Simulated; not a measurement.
Species: Fm+. Configuration: [Rn] 5f12 7s1 (the NIST ground configuration). All-electron calculation, Dirac Kohn-Sham, PBE, spin-unpolarised, spherical densities, point nucleus; open shells are shared between the two j in proportion to 2j + 1; speed of light set to 171.295 atomic units (1.25 times the physical value, a model run). Program: a radial shooting solver on a logarithmic mesh with Libxc functionals.

Normalised radial functions P(r) = r R(r) (large component), r in bohr:

```
   r/bohr * 5d5/2, o 6p3/2, + 5f5/2 (the largest magnitude, 1.36, reaches the edge; | marks zero, & curves that meet)
 0.001533                             &
 0.001799                             &
 0.002112                             &
 0.002478                             &
 0.002908                             &
 0.003413                             &
 0.004005                             &
   0.0047                             &
 0.005515                             &o
 0.006524                             &o
 0.007656                             &o
 0.008984                             &o
  0.01054                             &o
  0.01237                             & o
  0.01452                             +*o
  0.01704                             +*o
  0.01999                             +* o
  0.02346                             + *o
  0.02754                             +  &
  0.03231                             +  o*
  0.03792                             +  o *
   0.0445                             |+o    *
  0.05222                             |&      *
  0.06128                            o| +       *
  0.07191                           o |  +       *
  0.08439                         o   |   +      *
  0.09904                         o   |    +   *
   0.1162                         o   |     *+
   0.1364                          o  | *      +
     0.16                         *   o         +
   0.1878                   *         |  o       +
   0.2204               *             |     o    +
   0.2587              *              |     o  +
   0.3035                 *           |   o +
   0.3562                         *   o+
    0.418                        &    |      *
   0.4905                  +  o       |                *
   0.5756             +      o        |                       *
   0.6755         +             o     |                          *
   0.7927        +                    o                        *
   0.9303         +                   |      o            *
      1.1           +                 |            o*
    1.291              +              |        *       o
    1.515                 +           |    *            o
    1.778                    +        | *             o
    2.087                       +     |*           o
    2.449                         +   *         o
    2.874                          +  *     o
    3.373                           + *   o
    3.958                            +* o
    4.645                             &o
    5.451                             &
    6.396                             &
    7.506                             &
    8.809                             &
    10.34                             &
    12.13                             &
```

5d5/2: eigenvalue -140.64 eV, 2 radial nodes at r = 0.142, 0.379 bohr, <r> = 0.752 bohr, 90 % of the charge inside 1.09 bohr. 6p3/2: eigenvalue -28.583 eV, 4 radial nodes at r = 0.0575, 0.159, 0.359, 0.796 bohr, <r> = 1.70 bohr, 90 % of the charge inside 2.48 bohr. 5f5/2: eigenvalue -15.278 eV, 1 radial node at r = 0.365 bohr, <r> = 1.07 bohr, 90 % of the charge inside 1.71 bohr.

Run time: the calculation behind this needed 0.31 s (wall time) on one thread of Intel Xeon Platinum 8259CL. The host was shared with other jobs, which can slow a run.
